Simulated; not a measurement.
Computed with an electronic-structure code on PBE0-D4/def2-TZVP structures; ΔE is electronic, products minus reactants. CBS: MP2 limit from def2 TZ/QZ plus the TZ coupled-cluster correction, frozen cores. Functionals use def2-TZVPP. For Ga outer-core shells are correlated without core-valence functions, which leaves a few kJ/mol of doubt a bond. Scalar relativity is left out up to krypton. One conformer a species, not always the lowest.

Consider the redistribution: `CO[SiH2][SiH2]O` + `[NH2][GaH][O][SiH3]` → `[NH2][GaH][O][SiH2]O` + `CO[SiH2][SiH3]`.

`CO[SiH2][SiH2]O`:

Cartesian coordinates in Å:
```
C 1.933 -0.790 1.532
O 0.635 -0.600 1.019
Si 0.347 0.188 -0.399
Si -1.976 0.140 -0.746
O -2.402 1.083 -2.040
H 1.856 -1.364 2.457
H 2.564 -1.345 0.828
H 2.418 0.168 1.756
H 0.843 1.600 -0.327
H 1.103 -0.457 -1.516
H -2.663 0.585 0.501
H -2.441 -1.228 -1.083
H -2.216 2.021 -1.982
```

`[NH2][GaH][O][SiH3]`:

Z-matrix (Å, degrees):
```
Si
O 1 1.625
H 1 1.489 2 110.2
H 1 1.489 2 110.2 3 119.7
H 1 1.493 2 111.6 3 -120.1
Ga 2 1.786 1 139.8 3 120.1
N 6 1.801 2 112.1 1 179.6
H 6 1.548 2 121.1 1 -0.5
H 7 1.004 6 124.5 2 180.0
H 7 1.005 6 122.7 2 -0.0
```

`[NH2][GaH][O][SiH2]O`:

```xyz
11

N     0.061   -2.000   -0.072
Ga   -1.380   -0.995    0.337
O    -1.060    0.771    0.284
Si    0.184    1.666   -0.234
O     1.625    0.854   -0.167
H     0.924   -1.570   -0.362
H     0.064   -3.001   -0.157
H    -2.788   -1.475    0.750
H     0.271    2.885    0.613
H     0.019    2.011   -1.667
H     2.080    0.854    0.676
```

`CO[SiH2][SiH3]`:

Cartesian coordinates in Å:
```
C 2.115 -0.550 0.688
O 1.046 0.052 -0.006
Si -0.528 -0.316 0.313
Si -1.838 0.976 -1.129
H 3.049 -0.143 0.298
H 2.122 -1.637 0.546
H 2.064 -0.339 1.763
H -0.774 -1.776 0.105
H -0.852 -0.029 1.743
H -3.275 0.677 -0.880
H -1.524 0.660 -2.548
H -1.605 2.425 -0.892
```

```
             level  ΔE (eV)
         r2SCAN-D4    -0.46
            B2PLYP    -0.42
               PBE    -0.43
    MP2/def2-TZVPP    -0.45
SCS-MP2/def2-TZVPP    -0.42
   CCSD/def2-TZVPP    -0.44
    MP2/def2-QZVPP    -0.44
      HF/CBS(def2)    -0.35
```

Question: What does CCSD(T)/CBS give? (Best estimate.)

Answer: The calculation gave: -0.45 eV. The listed levels differ from it by -0.01, 0.03, 0.02, 0.00, 0.03, 0.01, 0.01, 0.10 eV.

Largest T1 diagnostic among the species: 0.014.

The D4 term adds −0.05 eV with B3LYP and −0.02 eV with PBE0; it sums over pairs of atoms, weighted by their polarisabilities, and B3LYP, whose exchange is more repulsive, gets the larger term. In def2-TZVPP, CCSD(T) changes the Hartree–Fock value by −0.10 eV (the triples alone add −0.02 eV) and MP2 changes it by −0.09 eV.

B3LYP here is the variant with VWN-RPA as its local correlation; programs differ in this.

CCSD(T)/CBS has its own doubt, a few kJ/mol and more with outer-core shells, so smaller differences from it don't rank the levels.

Wall times of runs on species here (10 to 13 atoms): PBE0-D4/def2-TZVPP single point (4 runs), 2.5 to 3.8 s each on 2 to 4 threads, plus one NVIDIA H100 GPU for one of the runs; r2SCAN-D4/def2-TZVPP single point (4 runs), 2.5 to 6 s each on 2 to 4 threads, plus one NVIDIA H100 GPU for one of the runs; MP2/def2-QZVPP single point (4 runs), 3.7 to 30 s each on 2 to 4 threads, plus one NVIDIA H100 GPU for one of the runs; PBE0-D4/def2-TZVP relaxation (4 runs), 21 to 98 s each on 2 to 4 threads, plus one NVIDIA H100 GPU for one of the runs; CCSD(T)/def2-TZVPP single point (4 runs), 4.4 s to 5.2 min each on 2 to 4 threads, plus one NVIDIA H100 GPU for one of the runs; PBE0-D4/def2-TZVP vibrational analysis (2 runs), 1.7 to 2.9 min each on 4 threads. They ran on AMD EPYC 7R13 or Arm Neoverse V2 (where recorded). Some hosts and some GPUs were shared, so the times are rough. The program was a development build.
